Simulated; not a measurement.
A set of 12 reactions (substitution), with CCSD(T)/CBS values in kJ/mol:

```
                                                                                                         reaction     ΔE
                                            `[CH3][Al]([CH3])[C]#N` + `N=C[SeH]` → `C[Se]C=N` + `[CH3][AlH][C]#N`   47.9
                                                                  `C/C=C\C[SiH3]` + `BCS` → `BCSC[SiH3]` + `C=CC`    6.5
                                            `CO[SiH](F)[SiH3]` + `FCN[SiH3]` → `CN([SiH3])CF` + `O[SiH](F)[SiH3]`  -25.4
                                                              `CN(C)C` + `F[Si](F)(F)S` → `CS[Si](F)(F)F` + `CNC`   -4.6
                                                                     `S=CCCS` + `[SiH3]S` → `[SiH3]SCC=S` + CH₃SH    8.8
`C[O][Sn]([OH])([Cl])[Cl]` + `[NH2][W](=[O])([OH])=[S]` → `C[O][W]([NH2])(=[O])=[S]` + `[OH][Sn]([OH])([Cl])[Cl]`  -13.2
                                                               `S=CCCS` + `[NH2][AlH2]` → `[AlH2][NH]CS` + `CC=S`   31.8
                                                          `C[CH](C)[Ge][F]` + `CCCCN` → `CCCCNC(C)C` + `[F][GeH]`   58.4
                                               `C[CH]1[CH2][GeH2]1` + `O=COCO` → `COCOC=O` + `[CH2]1[CH2][GeH2]1`   59.7
                                                                             `C=C=C(C)I` + H–F → `C=C=C(C)F` + HI   52.7
                                                                        `CS[CH2][SnH3]` + H–F → `CSCF` + `[SnH4]`   72.9
                                                                                `S=CCCS` + `BO` → `BOCCS` + `C=S`   59.8
```

Calculated with an electronic-structure code (gas phase, PBE0-D4/def2-TZVP geometries, no zero-point term in ΔE). CCSD(T)/CBS adds triple-zeta CCSD(T) − MP2 to the extrapolated MP2 energy (def2 sets, frozen cores). This one scheme is used for every species. Functionals use def2-TZVPP. B3LYP here is the variant with VWN-RPA as its local correlation; programs differ in this. def2 core potentials past Kr. For Ge, I, Se, Sn, W outer-core shells are correlated without core-valence functions, which leaves a few kJ/mol of doubt a bond. Scalar relativity is left out up to krypton. Each species was taken in one conformer, which may not be the lowest.

(1) Give the mean, mean absolute and largest difference (level minus CCSD(T)/CBS, kJ/mol) for: PBE-D4, r2SCAN-D4, PBE0-D4, PBE, r2SCAN, B3LYP, HF/def2-TZVPP, MP2/def2-TZVPP, CCSD/def2-TZVPP, HF/def2-QZVPP, MP2/def2-QZVPP, SCS-MP2/def2-QZVPP, HF/CBS(def2), CCSD/CBS(def2). (An estimate is asked.)

The largest T1 diagnostic in the set is 0.022, for `[NH2][W](=[O])([OH])=[S]` (customary mark 0.02).

CCSD(T)/CBS is a level of theory with its own doubt, and the functionals carry their triple-zeta basis error, so these figures describe this set and don't rank the functionals.

Answers

(1) Computed: 
| level | mean | mean absolute | largest |
| --- | --- | --- | --- |
| PBE-D4 | -5.3 | 6.5 | -23.9 |
| r2SCAN-D4 | -4.9 | 6.6 | -26.6 |
| PBE0-D4 | -3.9 | 5.6 | -19.0 |
| PBE | -6.3 | 7.6 | -30.1 |
| r2SCAN | -5.1 | 6.8 | -28.3 |
| B3LYP | -7.8 | 10.0 | -35.4 |
| HF/def2-TZVPP | -9.2 | 13.6 | -39.7 |
| MP2/def2-TZVPP | 2.5 | 4.4 | 13.9 |
| CCSD/def2-TZVPP | -2.4 | 5.1 | -13.3 |
| HF/def2-QZVPP | -9.2 | 13.7 | -38.8 |
| MP2/def2-QZVPP | 3.6 | 5.5 | 18.7 |
| SCS-MP2/def2-QZVPP | 0.1 | 1.6 | 6.1 |
| HF/CBS(def2) | -9.2 | 13.7 | -38.7 |
| CCSD/CBS(def2) | -0.5 | 1.7 | -5.4 |

Wall times of runs on species here (2 to 25 atoms): PBE-D4/def2-TZVPP single point (45 runs), 0.2 to 8 s each on 2 to 4 threads, plus one NVIDIA H100 GPU for 3 of the runs; PBE0-D4/def2-TZVPP single point (45 runs), 0.15 to 6 s each on 2 to 4 threads, plus one NVIDIA H100 GPU for 3 of the runs; CCSD(T)/def2-QZVPP single point (9 runs), 0.75 to 77 s each on 2 to 4 threads, plus one NVIDIA H100 GPU for 2 of the runs; MP2/def2-QZVPP single point (36 runs), 4.3 to 44 s each on 2 to 4 threads, plus one NVIDIA H100 GPU for 3 of the runs; PBE0-D4/def2-TZVP vibrational analysis (35 runs), 1.2 s to 5 min each on 2 to 4 threads, plus one NVIDIA H100 GPU for one of the runs; CCSD(T)/def2-TZVPP single point (45 runs), 0.25 s to 11 min each on 2 to 4 threads, plus one NVIDIA H100 GPU for 4 of the runs. They ran on various AMD EPYC, Arm Neoverse and Intel Xeon processors (where recorded). Some hosts and some GPUs were shared, so the times are rough. The program was a development build.
